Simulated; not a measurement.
Species: I LII. Configuration: [He] (the NIST ground configuration).

All-electron calculation, non-relativistic Kohn-Sham, PBE, spin-polarised, spherical densities, point nucleus; relativity is left out, which matters for an element this heavy. Program: a radial shooting solver on a logarithmic mesh with Libxc functionals.

Energy parts (Ry):
part                        energy
total                  -5550.70652
kinetic                 5550.60963
electron-nucleus      -11168.35907
Hartree                  131.56101
exchange-correlation     -64.51809

Orbitals (lengths in bohr, moments of r in powers of bohr; <r^-3> diverges for s and p1/2; r(max) is where P^2 peaks; r(90%) holds 90 % of the orbital's charge):
orbital  occ.  eigenvalue (Ry)  r(90%)   r(max)  <r^-3>
1s          2        -2718.433  0.0507  0.01895       -

The highest occupied level is 1s at -36986 eV. Summed over all electrons, <r^2> = 0.002172 bohr^2, which gives a Langevin (diamagnetic) susceptibility term of -0.00172 x 10^-6 cm^3/mol. Virial ratio -V/T = 2.00002. The density falls to 0.001 e/bohr^3 at r = 0.18 bohr.

The run behind this took 0.05 s of wall time on one thread (processor not recorded).
